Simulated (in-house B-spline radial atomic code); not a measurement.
Checks on a self-consistent run for No VI (No5+), [Rn] (5f5/2)3 (5f7/2)8. Level of theory: Dirac-Hartree-Fock, average of the jj configuration, Fermi nucleus of rms radius 5.89892 fm; calculated with an all-electron radial atomic-structure program (B-spline basis).

```json
{"orbital": "1s1/2", "q": "2", "ε (Eh)": "-5529.30617", "<1/r>": "149.405", "<r²>": "0.000192865", "small-component weight": "0.1628"}
{"orbital": "2s1/2", "q": "2", "ε (Eh)": "-1085.48203", "<1/r>": "38.7698", "<r²>": "0.00278764", "small-component weight": "0.039237"}
{"orbital": "2p1/2", "q": "2", "ε (Eh)": "-1050.01149", "<1/r>": "38.8079", "<r²>": "0.00187163", "small-component weight": "0.039501"}
{"orbital": "2p3/2", "q": "4", "ε (Eh)": "-811.44465", "<1/r>": "25.7", "<r²>": "0.00302297", "small-component weight": "0.031794"}
{"orbital": "3s1/2", "q": "2", "ε (Eh)": "-288.09686", "<1/r>": "13.9035", "<r²>": "0.0181329", "small-component weight": "0.013672"}
{"orbital": "3p1/2", "q": "2", "ε (Eh)": "-271.78155", "<1/r>": "13.8229", "<r²>": "0.0161117", "small-component weight": "0.013655"}
{"orbital": "3p3/2", "q": "4", "ε (Eh)": "-214.88419", "<1/r>": "10.3502", "<r²>": "0.0220906", "small-component weight": "0.011399"}
{"orbital": "3d3/2", "q": "4", "ε (Eh)": "-189.79811", "<1/r>": "10.2325", "<r²>": "0.0163985", "small-component weight": "0.011255"}
{"orbital": "3d5/2", "q": "6", "ε (Eh)": "-179.14564", "<1/r>": "9.61443", "<r²>": "0.0179599", "small-component weight": "0.010726"}
{"orbital": "4s1/2", "q": "2", "ε (Eh)": "-81.30624", "<1/r>": "5.9468", "<r²>": "0.0823869", "small-component weight": "0.0051357"}
{"orbital": "4p1/2", "q": "2", "ε (Eh)": "-73.65059", "<1/r>": "5.8401", "<r²>": "0.081138", "small-component weight": "0.0050398"}
{"orbital": "4p3/2", "q": "4", "ε (Eh)": "-57.89481", "<1/r>": "4.6844", "<r²>": "0.105677", "small-component weight": "0.0042249"}
{"orbital": "4d3/2", "q": "4", "ε (Eh)": "-45.90932", "<1/r>": "4.50497", "<r²>": "0.102487", "small-component weight": "0.0039891"}
{"orbital": "4d5/2", "q": "6", "ε (Eh)": "-43.14048", "<1/r>": "4.28717", "<r²>": "0.109979", "small-component weight": "0.0037929"}
{"orbital": "4f5/2", "q": "6", "ε (Eh)": "-27.33650", "<1/r>": "4.0403", "<r²>": "0.0985954", "small-component weight": "0.0034217"}
{"orbital": "4f7/2", "q": "8", "ε (Eh)": "-26.61072", "<1/r>": "3.96347", "<r²>": "0.101696", "small-component weight": "0.0033475"}
{"orbital": "5s1/2", "q": "2", "ε (Eh)": "-21.46649", "<1/r>": "2.67935", "<r²>": "0.337304", "small-component weight": "0.0017637"}
{"orbital": "5p1/2", "q": "2", "ε (Eh)": "-18.14867", "<1/r>": "2.57134", "<r²>": "0.357775", "small-component weight": "0.0016653"}
{"orbital": "5p3/2", "q": "4", "ε (Eh)": "-14.08710", "<1/r>": "2.13569", "<r²>": "0.464179", "small-component weight": "0.0013567"}
{"orbital": "5d3/2", "q": "4", "ε (Eh)": "-9.07663", "<1/r>": "1.92111", "<r²>": "0.553288", "small-component weight": "0.0011371"}
{"orbital": "5d5/2", "q": "6", "ε (Eh)": "-8.62294", "<1/r>": "1.8302", "<r²>": "0.598409", "small-component weight": "0.0010607"}
{"orbital": "5f5/2", "q": "3", "ε (Eh)": "-3.05086", "<1/r>": "1.40287", "<r²>": "1.01519", "small-component weight": "0.00066126"}
{"orbital": "5f7/2", "q": "8", "ε (Eh)": "-2.99541", "<1/r>": "1.36845", "<r²>": "1.05879", "small-component weight": "0.00063272"}
{"orbital": "6s1/2", "q": "2", "ε (Eh)": "-5.17848", "<1/r>": "1.15154", "<r²>": "1.54945", "small-component weight": "0.00046317"}
{"orbital": "6p1/2", "q": "2", "ε (Eh)": "-4.00575", "<1/r>": "1.05301", "<r²>": "1.81782", "small-component weight": "0.00039705"}
{"orbital": "6p3/2", "q": "4", "ε (Eh)": "-3.22993", "<1/r>": "0.87603", "<r²>": "2.44215", "small-component weight": "0.0002961"}
```

Electron-electron repulsion V_ee = 12697.7585 hartree.

What total energy follows from the eigenvalues?

The eigenvalues count the repulsion twice, so E = Σqε - V_ee = -24037.642 - 12697.758 = -36735.401 hartree; the run printed -36735.401.

Does the Dirac virial theorem hold?

For a point nucleus E = -2c²Σq·w, with w the small-component weight. Here Σq·w = 0.9763 and c = 137.0360, so the ratio E/(-2c²Σq·w) is 1.001853; the finite nucleus accounts for the departure from 1.

What diamagnetic shielding (Lamb formula) and susceptibility (Langevin formula) do the radii give?

σ = (α²/3)Σq<1/r> = 955.018/(3·137.036²) = 16952 ppm, and χ = -0.79199×10⁻⁶·Σq<r²> = -32.19×10⁻⁶ cm³/mol with Σq<r²> = 40.646 bohr². Both are non-relativistic formulas without the paramagnetism of open shells; for so heavy an element the full relativistic shielding is larger by tens of per cent and can be twice as large.

The calculation behind this took 1.1 s of wall time on one thread (processor not recorded).
